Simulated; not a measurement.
Two isomers of C3H6Si: A = `C#CC[SiH3]`, B = `[SiH3]C1C=C1`.

Gas-phase electronic energies from the program, PBE0-D4/def2-TZVP geometries. CCSD(T)/CBS adds triple-zeta CCSD(T) − MP2 to the extrapolated MP2 energy (def2 sets, frozen cores). Functionals use def2-TZVPP.

A:

```xyz
10

C     0.068   -0.541   -2.309
C     0.250    0.055   -1.282
C     0.435    0.724   -0.014
Si   -0.384   -0.249    1.388
H    -0.085   -1.057   -3.227
H     1.500    0.837    0.211
H     0.004    1.730   -0.042
H     0.221   -1.602    1.477
H    -1.840   -0.369    1.129
H    -0.169    0.472    2.671
```

B:

Z-matrix (Å, degrees):
```
Si
C 1 1.869
H 1 1.491 2 111.3
H 1 1.491 2 111.3 3 119.8
H 1 1.489 2 109.1 3 -120.1
C 2 1.515 1 121.9 3 90.8
C 2 1.515 1 121.9 3 150.6
H 2 1.095 1 114.8 3 -59.3
H 6 1.076 2 144.5 1 -72.9
H 7 1.076 2 144.5 1 73.0
```

Question: Which is lower in electronic energy at CCSD(T)/CBS, and by how much? (Best estimate.)

Answer: The calculation gave: A, by 101.7 kJ/mol.

Question: Give E(B) − E(A) in kJ/mol with MP2/def2-TZVPP, HF/def2-TZVPP, CCSD(T)/def2-SVP, r2SCAN-D4, LDA (SPW92), BLYP-D4, ωB97M-V. (Best estimate.)

Answer: the program gave: MP2/def2-TZVPP 104.4, HF/def2-TZVPP 118.8, CCSD(T)/def2-SVP 92.2, r2SCAN-D4 92.4, LDA (SPW92) 76.0, BLYP-D4 104.1, ωB97M-V 95.2. None reverses the order clearly.

Question: Does the order hold for the free energy at 298.15 K (harmonic terms from PBE0-D4)? (Estimate.)

Answer: The calculation gave: Yes: G(B) − G(A) = +101.7 kJ/mol.

Largest T1 diagnostic: 0.012.

In def2-TZVPP, CCSD(T) changes the Hartree–Fock value by −16.1 kJ/mol (the triples alone add −1.9 kJ/mol) and MP2 changes it by −14.5 kJ/mol. At CCSD(T), def2-SVP lies −9.5 kJ/mol from the extrapolated value and def2-TZVPP +1.0 kJ/mol.

Wall-clock times of runs on species here (10 atoms): BLYP-D4/def2-TZVPP single point (2 runs), 1.7 to 2.6 s each; CCSD(T)/def2-SVP single point (2 runs), 2.6 to 3.3 s each; r2SCAN-D4/def2-TZVPP single point (2 runs), 3.5 to 6 s each; wB97M-V/def2-TZVPP single point (2 runs), 8.5 to 15 s each; PBE0-D4/def2-TZVP relaxation (2 runs), 17 to 28 s each; PBE0-D4/def2-TZVP vibrational analysis (2 runs), 1.9 to 2.7 min each. They ran on 2 threads of AMD EPYC 9R14 or Arm Neoverse V1. The hosts were shared, so the times are rough. The program was a development build.
